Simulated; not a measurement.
U I, 92 electrons, occupied as [Hg] 5f3 6p5.75 6d1 7s2 7d0.25 (fractional occupations, a model configuration). Calculated with a radial shooting solver on a logarithmic mesh with Libxc functionals: Dirac Kohn-Sham, LDA (Slater exchange, Perdew-Wang correlation), spin-unpolarised, spherical densities, finite nucleus; open shells are shared between the two j in proportion to 2j + 1; Fermi nuclear charge, rms radius 5.8571 fm.

Spin-orbit splittings of the eigenvalues, e(l+1/2) - e(l-1/2), with zeta = 2 splitting/(2l+1) and mean radii in bohr:

shell  occ.  splitting (eV)  zeta (eV)  <r> j=l-1/2  <r> j=l+1/2
2p        6            3823       2548      0.04578      0.05600
3p        6           880.6      587.0       0.1383       0.1567
3d       10           178.9      71.55       0.1351       0.1405
4p        6           229.8      153.2       0.3184       0.3551
4d       10           42.30      16.92       0.3518       0.3628
4f       14           11.02      3.149       0.3521       0.3575
5p        6           54.70      36.46       0.6944       0.7741
5d       10           8.105      3.242       0.8680       0.8964
5f        3          0.8468     0.2419        1.455        1.504
6p     5.75           9.036      6.024        1.644        1.885
6d        1          0.5535     0.2214        2.991        3.169
7d     0.25        0.002521   0.001009        21.65        21.87

Run time: the run behind this took 0.27 s of wall time on one thread (processor not recorded).
